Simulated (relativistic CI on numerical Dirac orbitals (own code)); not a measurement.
**Line list: Electric-dipole lines, Hs LXIV**

Computed by Dirac-Coulomb-Breit CI, separate exchange-only KLI orbitals for each configuration, QED by a radiative potential, unscaled Slater integrals (own radial code, finite nucleus).

Configuration list (outside the closed core [Ar] 3d10): 4s2 4p6 4d9, 4s2 4p6 4d8 4f, 4s2 4p5 4d10, 4s2 4p5 4d9 4f, 4s 4p6 4d10, 4s 4p6 4d9 4f, 4s2 4p6 4d8 5s, 4s2 4p6 4d7 4f 5s, 4s2 4p6 4d8 5p, 4s2 4p6 4d8 5d, 4s2 4p5 4d9 5s, 4s2 4p6 4d7 5s2, 4s2 4p6 4d6 4f 5s2, 4s2 4p5 4d7 4f 5s2, 4s 4p6 4d7 4f 5s2. Double excitations out of closed p, d and f shells are left out; levels of such configurations are missing from the list, as are those of other unlisted configurations, and high levels can miss mixing partners.

| λ vac (Å) | Lower | Upper | A (s⁻¹) | E lower (Ry) | E upper (Ry) |
| --- | --- | --- | --- | --- | --- |
| 8.8149 | 4s2 4p6 4d9 2D_5/2 [1] | 4s2 4p6 4d8 5p 4D°_3/2 [186] | 1.66e+13 | 0.000 | 103.377 |
| 8.8159 | 4s2 4p6 4d9 2D_5/2 [1] | 4s2 4p6 4d8 5p 2F°_7/2 [185] | 1.72e+13 | 0.000 | 103.366 |
| 8.8414 | 4s2 4p6 4d9 2D_5/2 [1] | 4s2 4p6 4d8 5p 2D°_5/2 [182] | 1.15e+13 | 0.000 | 103.068 |
| 11.864 | 4s2 4p6 4d9 2D_3/2 [2] | 4s2 4p5 4d10 2P°_1/2 [161] | 4.81e+13 | 9.263 | 86.071 |
| 22.542 | 4s2 4p6 4d9 2D_5/2 [1] | 4s2 4p6 4d8 4f 2P°_3/2 [69] | 1.51e+13 | 0.000 | 40.425 |
| 22.873 | 4s2 4p6 4d9 2D_5/2 [1] | 4s2 4p6 4d8 4f 2D°_5/2 [61] | 1.06e+13 | 0.000 | 39.841 |
| 22.876 | 4s2 4p6 4d9 2D_5/2 [1] | 4s2 4p6 4d8 4f 2F°_7/2 [60] | 1.10e+13 | 0.000 | 39.835 |
| 22.958 | 4s2 4p6 4d9 2D_3/2 [2] | 4s2 4p6 4d8 4f 2F°_5/2 [83] | 1.15e+13 | 9.263 | 48.956 |
| 23.209 | 4s2 4p6 4d9 2D_3/2 [2] | 4s2 4p6 4d8 4f 2D°_3/2 [82] | 7.72e+12 | 9.263 | 48.526 |
| 25.693 | 4s2 4p6 4d8 4f 2F°_5/2 [3] | 4s2 4p5 4d9 4f 4D_3/2 [97] | 2.60e+12 | 26.161 | 61.628 |
| 25.761 | 4s2 4p6 4d8 4f 4P°_3/2 [4] | 4s2 4p5 4d9 4f 4P_1/2 [99] | 5.47e+12 | 26.365 | 61.739 |
| 25.836 | 4s2 4p6 4d8 4f 2H°_11/2 [20] | 4s2 4p5 4d9 4f 2G_9/2 [120] | 2.80e+12 | 29.849 | 65.120 |
| 25.856 | 4s2 4p6 4d8 4f 4I°_15/2 [15] | 4s2 4p5 4d9 4f 4H_13/2 [116] | 5.03e+12 | 29.259 | 64.503 |
| 25.883 | 4s2 4p6 4d8 4f 2I°_13/2 [6] | 4s2 4p5 4d9 4f 2H_11/2 [100] | 5.21e+12 | 26.658 | 61.865 |
| 25.928 | 4s2 4p6 4d8 4f 4F°_7/2 [5] | 4s2 4p5 4d9 4f 4F_5/2 [96] | 2.92e+12 | 26.456 | 61.602 |
| 25.940 | 4s2 4p6 4d8 4f 4H°_13/2 [18] | 4s2 4p5 4d9 4f 4G_11/2 [118] | 3.80e+12 | 29.562 | 64.692 |
| 26.015 | 4s2 4p6 4d8 4f 4H°_11/2 [9] | 4s2 4p5 4d9 4f 4G_9/2 [101] | 4.52e+12 | 26.988 | 62.017 |
| 26.020 | 4s2 4p6 4d8 4f 2H°_9/2 [12] | 4s2 4p5 4d9 4f 2G_7/2 [104] | 2.71e+12 | 27.586 | 62.608 |
| 26.036 | 4s2 4p6 4d8 4f 4G°_11/2 [24] | 4s2 4p5 4d9 4f 2G_9/2 [123] | 2.90e+12 | 30.644 | 65.644 |
| 26.109 | 4s2 4p6 4d8 4f 4G°_9/2 [7] | 4s2 4p5 4d9 4f 2G_7/2 [98] | 3.98e+12 | 26.817 | 61.720 |
| 26.610 | 4s2 4p6 4d8 4f 2K°_13/2 [37] | 4s2 4p5 4d9 4f 2I_11/2 [133] | 3.13e+12 | 36.018 | 70.264 |
| 27.213 | 4s2 4p6 4d8 4f 4G°_9/2 [7] | 4s2 4p5 4d9 4f 4G_9/2 [89] | 1.24e+12 | 26.817 | 60.304 |
| 27.294 | 4s2 4p6 4d8 4f 4H°_11/2 [9] | 4s2 4p5 4d9 4f 4H_11/2 [90] | 1.06e+12 | 26.988 | 60.376 |
| 27.366 | 4s2 4p6 4d8 4f 2H°_9/2 [12] | 4s2 4p5 4d9 4f 2H_9/2 [95] | 1.82e+12 | 27.586 | 60.886 |
| 27.605 | 4s2 4p6 4d8 4f 2I°_13/2 [6] | 4s2 4p5 4d9 4f 2I_13/2 [87] | 1.16e+12 | 26.658 | 59.669 |
| 27.817 | 4s2 4p6 4d8 4f 4I°_15/2 [15] | 4s2 4p5 4d9 4f 4I_15/2 [102] | 1.12e+12 | 29.259 | 62.019 |
| 28.236 | 4s2 4p6 4d9 2D_3/2 [2] | 4s2 4p6 4d8 4f 2D°_3/2 [71] | 2.24e+12 | 9.263 | 41.536 |
| 28.700 | 4s2 4p6 4d9 2D_3/2 [2] | 4s2 4p6 4d8 4f 2F°_5/2 [70] | 1.56e+12 | 9.263 | 41.014 |
| 28.763 | 4s2 4p6 4d9 2D_5/2 [1] | 4s2 4p6 4d8 4f 2F°_7/2 [28] | 1.49e+12 | 0.000 | 31.682 |
| 28.773 | 4s2 4p6 4d9 2D_5/2 [1] | 4s2 4p6 4d8 4f 2F°_5/2 [27] | 1.50e+12 | 0.000 | 31.670 |

Terms are leading LS components. Brackets give the number of a level in order of energy, since labels repeat. The list gives strong lines, with weight on those to low levels, without lines whose two gauges differ by over a factor of 2.5, among the lowest 200 of 2742 levels, so that lines to higher ones, which can be the strongest, are missing. Levels whose partners in the same complex of configurations lie outside the list can be far off, and so can their lines. Rates are taken at the computed energies, electric ones in the length gauge.

At this charge energies of transitions that change n are usually good to better than 1 %, and those within a shell (Δn = 0) to a few per cent.

LS names give the leading component of a level, which can be under half, so a name can repeat, a term be missing and a line seem to break the LS rules.

Time and hardware: the calculation behind this needed 2.2 s of wall time on one thread of AMD EPYC 7R43 (Zen 3). The host was shared with other jobs, which can slow a run.
